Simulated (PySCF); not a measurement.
PySCF job for F2GeH4OSi, SMILES F[SiH](F)[O][GeH3], PBE/def2-TZVP. Coordinates come from a PBE0-D3(BJ)/def2-SVP optimisation. This is a generated structure with no PubChem entry under its InChIKey; it may be hypothetical. The values are those of a single conformer.

```python
import numpy as np
from pyscf import gto, scf, dft, lo
from pyscf.data import radii
from pyscf.prop.polarizability import rks as pol

mol = gto.M(
    atom='''
    Si    1.45435443   -0.44791952    0.41202798
    F     1.23965154    0.30035040    1.82517269
    F     2.32710812    0.56826130   -0.48232103
    O     0.01784976   -0.73121839   -0.27994399
    Ge   -1.53287705    0.15317092   -0.45931940
    H     2.20970764   -1.69242581    0.61247468
    H    -2.41173995   -0.23261462    0.73820676
    H    -2.12202682   -0.33237786   -1.78810156
    H    -1.22847231    1.65906395   -0.47886350
    ''',
    basis='def2-TZVP',
    charge=0,
    spin=0,
    max_memory=1600,
    verbose=4,
)
mf = dft.RKS(mol, xc='pbe').density_fit(auxbasis='def2-universal-jkfit')
mf.grids.level = 3
mf.conv_tol = 1e-10
mf.max_cycle = 100
mf.kernel()
mf.analyze()

# [left out here: the lines that compute and print the populations, bond orders and multipoles]
```

It prints:

```
PySCF version 2.14.0

[INPUT] verbose = 4
[INPUT] num. atoms = 9
[INPUT] num. electrons = 76
[INPUT] charge = 0
[INPUT] spin (= nelec alpha-beta = 2S) = 0
[INPUT] symmetry False subgroup None
[INPUT] Mole.unit = angstrom
[INPUT] Symbol           X                Y                Z      unit          X                Y                Z       unit  Magmom
[INPUT]  1 Si     1.454354430000  -0.447919520000   0.412027980000 AA    2.748331560748  -0.846445218647   0.778620037858 Bohr   0.0
[INPUT]  2 F      1.239651540000   0.300350400000   1.825172690000 AA    2.342601900495   0.567579997404   3.449076514136 Bohr   0.0
[INPUT]  3 F      2.327108120000   0.568261300000  -0.482321030000 AA    4.397597009051   1.073858224189  -0.911454650818 Bohr   0.0
[INPUT]  4 O      0.017849760000  -0.731218390000  -0.279943990000 AA    0.033731157789  -1.381802494345  -0.529017471318 Bohr   0.0
[INPUT]  5 Ge    -1.532877050000   0.153170920000  -0.459319400000 AA   -2.896717807131   0.289451089048  -0.867987869700 Bohr   0.0
[INPUT]  6 H      2.209707640000  -1.692425810000   0.612474680000 AA    4.175742254959  -3.198221267045   1.157409403431 Bohr   0.0
[INPUT]  7 H     -2.411739950000  -0.232614620000   0.738206760000 AA   -4.557527989172  -0.439577924370   1.395008599703 Bohr   0.0
[INPUT]  8 H     -2.122026820000  -0.332377860000  -1.788101560000 AA   -4.010049518782  -0.628103125269  -3.379022231308 Bohr   0.0
[INPUT]  9 H     -1.228472310000   1.659063950000  -0.478863500000 AA   -2.321476217512   3.135176488639  -0.904920866051 Bohr   0.0

nuclear repulsion = 462.460085708779
number of shells = 78
number of NR pGTOs = 333
number of NR cGTOs = 202
basis = def2-TZVP
ecp = {}


[settings echo left out]
init E= -2643.06233623066
  HOMO = -0.330090185679865  LUMO = -0.0634559907441166  gap/eV = 7.25549
cycle= 1 E= -2643.13865823533  delta_E= -0.0763  |g|= 1.44  |ddm|= 2.52
  HOMO = -0.118967401128601  LUMO = -0.0318940576648561  gap/eV = 2.36939
[...]
MO #148 energy= 3.19649036576447   occ= 0
MO #149 energy= 3.22967386678577   occ= 0
MO #150 energy= 3.29627424588838   occ= 0
MO #151 energy= 3.35591660326938   occ= 0
MO #152 energy= 3.54762909974903   occ= 0
MO #153 energy= 3.61813946002595   occ= 0
MO #154 energy= 3.92051447044315   occ= 0
MO #155 energy= 3.9341732975108    occ= 0
MO #156 energy= 4.18614154394806   occ= 0
MO #157 energy= 4.19447801721611   occ= 0
MO #158 energy= 4.57840723525654   occ= 0
MO #159 energy= 5.01368715789704   occ= 0
MO #160 energy= 5.01738677766648   occ= 0
MO #161 energy= 5.0777952218113    occ= 0
MO #162 energy= 5.08847945669799   occ= 0
MO #163 energy= 5.15679950585585   occ= 0
MO #164 energy= 5.20571287211081   occ= 0
MO #165 energy= 5.25288549175401   occ= 0
MO #166 energy= 5.70101916488566   occ= 0
MO #167 energy= 6.03981572294507   occ= 0
MO #168 energy= 6.1084531927355    occ= 0
MO #169 energy= 6.28100351988041   occ= 0
MO #170 energy= 6.29927255875861   occ= 0
MO #171 energy= 6.35041597590904   occ= 0
MO #172 energy= 6.50138254394373   occ= 0
MO #173 energy= 6.66798111633457   occ= 0
MO #174 energy= 6.70863665420163   occ= 0
MO #175 energy= 6.71747605708116   occ= 0
MO #176 energy= 6.724338293663     occ= 0
MO #177 energy= 6.72554321264345   occ= 0
MO #178 energy= 6.73010368540612   occ= 0
MO #179 energy= 6.74081533534464   occ= 0
MO #180 energy= 6.74401793394068   occ= 0
MO #181 energy= 6.76281709645002   occ= 0
MO #182 energy= 6.77455896063454   occ= 0
MO #183 energy= 6.79027031756956   occ= 0
MO #184 energy= 6.79791059531865   occ= 0
MO #185 energy= 6.82569437689431   occ= 0
MO #186 energy= 6.92108499773194   occ= 0
MO #187 energy= 7.08967196140417   occ= 0
MO #188 energy= 7.09836426825522   occ= 0
MO #189 energy= 8.12003529703703   occ= 0
MO #190 energy= 8.14280066686338   occ= 0
MO #191 energy= 8.15680530679762   occ= 0
MO #192 energy= 8.20549103057024   occ= 0
MO #193 energy= 8.40311086297716   occ= 0
MO #194 energy= 8.41714313280615   occ= 0
MO #195 energy= 8.43644667877716   occ= 0
MO #196 energy= 8.49195840570168   occ= 0
MO #197 energy= 8.53105599600038   occ= 0
MO #198 energy= 8.6784737219495    occ= 0
MO #199 energy= 11.4153256250245   occ= 0
MO #200 energy= 43.2791894748347   occ= 0
MO #201 energy= 56.4246192621539   occ= 0
MO #202 energy= 56.4360902848797   occ= 0
 ** Mulliken pop on meta-lowdin orthogonal AOs  **
 ** Mulliken pop  **
pop of  0 Si 1s           1.99998
pop of  0 Si 2s           1.99957
pop of  0 Si 3s           0.83500
pop of  0 Si 4s           0.01017
pop of  0 Si 5s           0.00068
pop of  0 Si 2px          1.99981
pop of  0 Si 2py          1.99981
pop of  0 Si 2pz          1.99980
pop of  0 Si 3px          0.53852
pop of  0 Si 3py          0.61801
pop of  0 Si 3pz          0.43946
pop of  0 Si 4px          0.01151
pop of  0 Si 4py          0.01617
pop of  0 Si 4pz          0.01415
pop of  0 Si 5px          0.00240
pop of  0 Si 5py          0.00157
pop of  0 Si 5pz          0.00257
pop of  0 Si 6px          0.00028
pop of  0 Si 6py          0.00017
pop of  0 Si 6pz          0.00025
pop of  0 Si 3dxy         0.01557
pop of  0 Si 3dyz         0.01066
pop of  0 Si 3dz^2        0.01673
pop of  0 Si 3dxz         0.01471
pop of  0 Si 3dx2-y2      0.01434
pop of  0 Si 4dxy         0.00500
pop of  0 Si 4dyz         0.00382
pop of  0 Si 4dz^2        0.00457
pop of  0 Si 4dxz         0.00392
pop of  0 Si 4dx2-y2      0.00244
pop of  0 Si 4f-3         0.00083
pop of  0 Si 4f-2         0.00082
pop of  0 Si 4f-1         0.00084
pop of  0 Si 4f+0         0.00074
pop of  0 Si 4f+1         0.00152
pop of  0 Si 4f+2         0.00062
pop of  0 Si 4f+3         0.00061
pop of  1 F 1s            1.99995
pop of  1 F 2s            1.84752
pop of  1 F 3s            0.00260
pop of  1 F 4s            0.00049
pop of  1 F 5s            0.00007
pop of  1 F 2px           1.91186
pop of  1 F 2py           1.88690
pop of  1 F 2pz           1.81613
pop of  1 F 3px           0.00163
pop of  1 F 3py           0.00179
pop of  1 F 3pz           0.00079
pop of  1 F 4px           0.00017
pop of  1 F 4py           0.00037
pop of  1 F 4pz           0.00106
pop of  1 F 3dxy          0.00050
pop of  1 F 3dyz          0.00296
pop of  1 F 3dz^2         0.00302
pop of  1 F 3dxz          0.00164
pop of  1 F 3dx2-y2       0.00053
pop of  1 F 4dxy          0.00009
pop of  1 F 4dyz          0.00056
pop of  1 F 4dz^2         0.00054
pop of  1 F 4dxz          0.00029
pop of  1 F 4dx2-y2       0.00010
pop of  1 F 4f-3          0.00000
pop of  1 F 4f-2          0.00004
pop of  1 F 4f-1          0.00012
pop of  1 F 4f+0          0.00007
pop of  1 F 4f+1          0.00004
pop of  1 F 4f+2          0.00004
pop of  1 F 4f+3          0.00000
pop of  2 F 1s            1.99995
pop of  2 F 2s            1.84693
pop of  2 F 3s            0.00263
pop of  2 F 4s            0.00051
pop of  2 F 5s            0.00008
pop of  2 F 2px           1.87726
pop of  2 F 2py           1.86281
pop of  2 F 2pz           1.87249
pop of  2 F 3px           0.00168
pop of  2 F 3py           0.00155
pop of  2 F 3pz           0.00105
pop of  2 F 4px           0.00052
pop of  2 F 4py           0.00059
pop of  2 F 4pz           0.00051
pop of  2 F 3dxy          0.00212
pop of  2 F 3dyz          0.00220
pop of  2 F 3dz^2         0.00130
pop of  2 F 3dxz          0.00179
pop of  2 F 3dx2-y2       0.00137
pop of  2 F 4dxy          0.00040
pop of  2 F 4dyz          0.00042
pop of  2 F 4dz^2         0.00023
pop of  2 F 4dxz          0.00033
pop of  2 F 4dx2-y2       0.00023
pop of  2 F 4f-3          0.00004
pop of  2 F 4f-2          0.00010
pop of  2 F 4f-1          0.00004
pop of  2 F 4f+0          0.00004
pop of  2 F 4f+1          0.00003
pop of  2 F 4f+2          0.00004
pop of  2 F 4f+3          0.00004
pop of  3 O 1s            1.99993
pop of  3 O 2s            1.64539
pop of  3 O 3s            0.00170
pop of  3 O 4s            0.00097
pop of  3 O 5s            0.00012
pop of  3 O 2px           1.54158
pop of  3 O 2py           1.76824
pop of  3 O 2pz           1.79129
pop of  3 O 3px           0.00163
pop of  3 O 3py           0.00462
pop of  3 O 3pz           0.00386
pop of  3 O 4px           0.00173
pop of  3 O 4py           0.00057
pop of  3 O 4pz           0.00069
pop of  3 O 3dxy          0.00171
pop of  3 O 3dyz          0.00140
pop of  3 O 3dz^2         0.00150
pop of  3 O 3dxz          0.00178
pop of  3 O 3dx2-y2       0.00187
pop of  3 O 4dxy          0.00025
pop of  3 O 4dyz          0.00021
pop of  3 O 4dz^2         0.00025
pop of  3 O 4dxz          0.00028
pop of  3 O 4dx2-y2       0.00024
pop of  3 O 4f-3          0.00027
pop of  3 O 4f-2          0.00010
pop of  3 O 4f-1          0.00002
pop of  3 O 4f+0          0.00016
pop of  3 O 4f+1          0.00025
pop of  3 O 4f+2          0.00025
pop of  3 O 4f+3          0.00023
pop of  4 Ge 1s           1.99998
pop of  4 Ge 2s           1.99965
pop of  4 Ge 3s           1.99890
pop of  4 Ge 4s           1.14874
pop of  4 Ge 5s           0.00472
pop of  4 Ge 6s           0.00113
pop of  4 Ge 2px          1.99995
pop of  4 Ge 2py          1.99995
pop of  4 Ge 2pz          1.99995
pop of  4 Ge 3px          1.99978
pop of  4 Ge 3py          1.99981
pop of  4 Ge 3pz          1.99982
pop of  4 Ge 4px          0.57118
pop of  4 Ge 4py          0.77553
pop of  4 Ge 4pz          0.87108
pop of  4 Ge 5px          0.00794
pop of  4 Ge 5py          0.01102
pop of  4 Ge 5pz          0.01071
pop of  4 Ge 6px          0.00020
pop of  4 Ge 6py          0.00020
pop of  4 Ge 6pz          0.00020
pop of  4 Ge 3dxy         1.99887
pop of  4 Ge 3dyz         1.99898
pop of  4 Ge 3dz^2        1.99871
pop of  4 Ge 3dxz         1.99888
pop of  4 Ge 3dx2-y2      1.99891
pop of  4 Ge 4dxy         0.00297
pop of  4 Ge 4dyz         0.00170
pop of  4 Ge 4dz^2        0.00312
pop of  4 Ge 4dxz         0.00538
pop of  4 Ge 4dx2-y2      0.00487
pop of  4 Ge 5dxy         0.00119
pop of  4 Ge 5dyz         0.00084
pop of  4 Ge 5dz^2        0.00092
pop of  4 Ge 5dxz         0.00172
pop of  4 Ge 5dx2-y2      0.00154
pop of  4 Ge 6dxy         0.00048
pop of  4 Ge 6dyz         0.00023
pop of  4 Ge 6dz^2        0.00032
pop of  4 Ge 6dxz         0.00051
pop of  4 Ge 6dx2-y2      0.00046
pop of  4 Ge 4f-3         0.00060
pop of  4 Ge 4f-2         0.00012
pop of  4 Ge 4f-1         0.00038
pop of  4 Ge 4f+0         0.00017
pop of  4 Ge 4f+1         0.00087
pop of  4 Ge 4f+2         0.00029
pop of  4 Ge 4f+3         0.00034
pop of  5 H 1s            1.10336
pop of  5 H 2s            0.00505
pop of  5 H 3s            0.00128
pop of  5 H 2px           0.00171
pop of  5 H 2py           0.00397
pop of  5 H 2pz           0.00038
pop of  6 H 1s            1.03985
pop of  6 H 2s            0.00425
pop of  6 H 3s            0.00060
pop of  6 H 2px           0.00074
pop of  6 H 2py           0.00027
pop of  6 H 2pz           0.00160
pop of  7 H 1s            1.03501
pop of  7 H 2s            0.00425
pop of  7 H 3s            0.00049
pop of  7 H 2px           0.00035
pop of  7 H 2py           0.00035
pop of  7 H 2pz           0.00186
pop of  8 H 1s            1.04131
pop of  8 H 2s            0.00438
pop of  8 H 3s            0.00067
pop of  8 H 2px           0.00027
pop of  8 H 2py           0.00229
pop of  8 H 2pz           0.00005
 [note: PySCF takes these on meta-Lowdin orbitals]
 ** Mulliken atomic charges  **
charge of    0Si =      1.41241
charge of    1F =     -0.48189
charge of    2F =     -0.47928
charge of    3O =     -0.77311
charge of    4Ge =      0.57621
charge of    5H =     -0.11575
charge of    6H =     -0.04732
charge of    7H =     -0.04230
charge of    8H =     -0.04897
Dipole moment(X, Y, Z, Debye): -1.88112, -0.51582, -0.52009
Mulliken charges [ 0.6875 -0.2818 -0.2773 -0.3847  0.2646 -0.0399  0.0071  0.0095  0.015 ] spin [0. 0. 0. 0. 0. 0. 0. 0. 0.]
lowdin charges [-0.1422  0.0241  0.0274 -0.0679  0.363  -0.0442 -0.0549 -0.0539 -0.0513] spin [0. 0. 0. 0. 0. 0. 0. 0. 0.]
meta_lowdin charges [ 1.4124 -0.4819 -0.4793 -0.7731  0.5762 -0.1158 -0.0473 -0.0423 -0.049 ] spin [0. 0. 0. 0. 0. 0. 0. 0. 0.]
IAO charges [ 1.5566 -0.5166 -0.5145 -0.8183  0.6764 -0.1559 -0.0773 -0.072  -0.0785] spin [0. 0. 0. 0. 0. 0. 0. 0. 0.]
bond order Si1-F2: Mayer 1.146, Wiberg (Lowdin) 1.737
bond order Si1-F3: Mayer 1.163, Wiberg (Lowdin) 1.750
bond order Si1-O4: Mayer 1.296, Wiberg (Lowdin) 1.742
bond order Si1-Ge5: Mayer 0.063, Wiberg (Lowdin) 0.188
bond order O4-Ge5: Mayer 0.927, Wiberg (Lowdin) 1.328
bond order Si1-H6: Mayer 0.942, Wiberg (Lowdin) 0.922
bond order Ge5-H7: Mayer 0.920, Wiberg (Lowdin) 0.972
bond order Ge5-H8: Mayer 0.922, Wiberg (Lowdin) 0.973
bond order Ge5-H9: Mayer 0.918, Wiberg (Lowdin) 0.967
dipole / D [-1.8811 -0.5158 -0.5201] traceless quadrupole (Buckingham) / D A [[ 2.3762 -4.7548  1.5622]
 [-4.7548  0.4375 -1.5852]
 [ 1.5622 -1.5852 -2.8137]]
ESP charges [ 0.708  -0.2552 -0.2527 -0.3798  0.3104 -0.072  -0.0235 -0.0196 -0.0156]
Isotropic polarizability 56.2733571621
Polarizability anisotropy 10.7993231968
```

The run converged.
